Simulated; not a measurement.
Al(NHMe2)H3 (C2H10AlN) was relaxed with r2SCAN-D4 (def2-SVP) in these states: charge +1 doublet, neutral singlet. The geometries follow in no particular order.

A:

```
atom    x (Å)    y (Å)    z (Å)
 Al1  -1.2712   0.7211  -0.9603
  N2   0.2722  -0.3125  -0.2983
  C3  -0.0244  -1.1794   0.8833
  C4   1.4153   0.6202  -0.0283
  H5   0.5772  -0.9330  -1.0611
  H6  -0.8154  -1.8980   0.6286
  H7  -0.3593  -0.5480   1.7181
  H8   0.8817  -1.7239   1.1854
  H9   2.3082   0.0469   0.2604
 H10   1.6385   1.2081  -0.9303
 H11   1.1437   1.2946   0.7969
 H12  -2.6414   0.0571  -0.2612
 H13  -1.0604   1.3965  -2.3494
 H14  -2.0645   1.2504   0.4161
```

B:

```xyz
14

Al    1.7964    0.1055    0.3417
N    -0.1233   -0.3166   -0.2872
C    -0.7149    0.8164   -1.0215
C    -0.9712   -0.7538    0.8367
H    -0.0206   -1.1026   -0.9368
H    -0.0682    1.0787   -1.8701
H    -0.7681    1.6831   -0.3461
H    -1.7298    0.5796   -1.3849
H    -1.9863   -1.0246    0.4987
H    -0.5029   -1.6150    1.3333
H    -1.0412    0.0686    1.5638
H     2.4695    0.4934   -1.0666
H     2.1902   -1.3188    0.9770
H     1.4704    1.3063    1.3619
```

Judge from the bond lengths which geometry belongs to which state (an estimate).

A is the charge +1 doublet (Al1–N2 1.972 Å, Al1–H12 1.675 Å, Al1–H14 1.674 Å); B is the neutral singlet (Al1–N2 2.064 Å, Al1–H12 1.608 Å, Al1–H14 1.609 Å).

Timing: of two timed runs behind this (r2SCAN-D4/def2-SVP relaxation; inputs of 14 atoms), the shorter needed 5.5 s of wall time and the longer 45 s, on 4 threads of Arm Neoverse V2. Launch command: `dft run in.yaml --threads 4 --pin off --events-out ev --progress --plain --max-ram 3916MiB`. The hosts were shared, and the program was a development build.
